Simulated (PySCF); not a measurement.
Geometry (Å), atoms numbered from 1 in this order:
```xyz
21

Ti    0.0083    0.0201    0.0583
O     0.7362   -0.2901    1.6561
C     1.5050   -1.0483    2.4536
F     2.6318   -0.4178    2.7438
F     0.8689   -1.3204    3.5806
F     1.8084   -2.1964    1.8537
O     1.2157   -0.3191   -1.2002
C     1.6283   -0.6171   -2.4431
F     0.6708   -0.3525   -3.3254
F     2.6965    0.0973   -2.7537
F     1.9364   -1.9014   -2.5318
O    -0.5096    1.7154   -0.0277
C    -0.4777    3.0487    0.1308
F     0.7290    3.4395    0.5209
F    -0.7668    3.6537   -1.0096
F    -1.3576    3.4245    1.0442
O    -1.3949   -1.0444   -0.1842
C    -2.6941   -1.3828   -0.1374
F    -3.3077   -1.0230   -1.2549
F    -2.8211   -2.6896    0.0134
F    -3.2924   -0.7801    0.8830
```

[PySCF 2.14.0 with density-fitted response routines: geometry: PBE0-D3(BJ)/def2-SVP; σ from GIAO-B3LYP/pcSseg-1 (pcSseg-2 on Ti); non-relativistic; one computed conformer; gas phase; averaged over atoms made equivalent by symmetry, fast rotation or ring inversion]

Shifts are taken against calculated references (same method and geometry level): TMS for $^{13}$C (179.24 ppm); $^{49}$Ti (-1001.30 ppm) vs TiCl4; $^{17}$O (334.04 ppm) against H2O; CFCl3 for $^{19}$F (171.94 ppm).

| atoms | nucleus | count | δ (ppm) |
| --- | --- | --- | --- |
| C3/C8/C13/C18 | $^{13}$C | 4 | 126.6 |
| Ti1 | $^{49}$Ti | 1 | ? |
| O2/O7/O12/O17 | $^{17}$O | 4 | ? |
| F4/F5/F6/F9/F10/F11/F14/F15/F16/F19/F20/F21 | $^{19}$F | 12 | -63.2 |

Complete the table.

## Answers


- Ti1: -1100 ppm, Ti bonded to 4 O
- O2/O7/O12/O17: 373.7 ppm, oxygen bonded to C, Ti

Shifts are as computed, not scaled to solution data. Of 1328 compounds with measured shifts, 309 miss one by over three times the rms of a fit or turn the order of signals round; such compounds aren't used in these exercises. Signals without a measured value on file couldn't be tested in this way. The averaged F atoms aren't alike in the static structure (σ from 225 to 242 ppm); the average presumes fast exchange among these sites. Unscaled 19F shifts against computed CFCl3 carry errors that often reach 10 to 50 ppm. Unscaled 17O shifts of doubly bonded oxygen tend to come out too high, by tens of ppm or more. Experimental scales use liquid or dissolved standards, which lie at an offset from isolated H2O (liquid H2O: subtract about 36 ppm).

The B3LYP/pcSseg-1 Ti:pcSseg-2 NMR shielding run behind this (21 atoms in its input) took 2 min of wall time on 2 threads of AMD EPYC 7B13, with a peak memory of 3.7 GiB. The host was shared with other jobs.
